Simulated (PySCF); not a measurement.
# Spinor energies of Pu⁸²⁺ (plutonium, charge +82)

Start: [Ne] 3s2. Calculated with PySCF 2.14 in an uncontracted even-tempered set (17 s from 12 bohr⁻², ratio 2.6; 14 p from 16 bohr⁻², ratio 2.6; 6 d from 16 bohr⁻², ratio 2.8; 4 f from 220 bohr⁻², ratio 2.8): generalised Hartree-Fock with the X2C-1e Hamiltonian and a Gaussian nucleus; spin-orbit coupling (SO) screened by Boettger's factors.

```tsv
spinor shell	electrons	ε, screened SO (eV)	weight of nominal j (screened SO)	rms radius, screened SO (bohr)
1s1/2	2	-130869.1	1.000	0.0148
2s1/2	2	-31167.6	1.000	0.0590
2p1/2	2	-30425.4	1.000	0.0493
2p3/2	4	-26051.6	1.000	0.0587
3s1/2	2	-12672.4	1.000	0.142
```

```json
{"quantity": "E (hartree)", "screened SO": "-20034.37116"}
{"quantity": "M_J", "screened SO": "0"}
{"quantity": "⟨J²⟩", "screened SO": "0.000"}
{"quantity": "⟨L²⟩", "screened SO": "0.107"}
{"quantity": "⟨S²⟩", "screened SO": "0.107"}
```

Breit and QED terms are absent; they matter most for the inner s and p1/2 levels.

Densities and radii are taken from the X2C orbitals without a picture-change correction, which distorts them close to the nucleus.
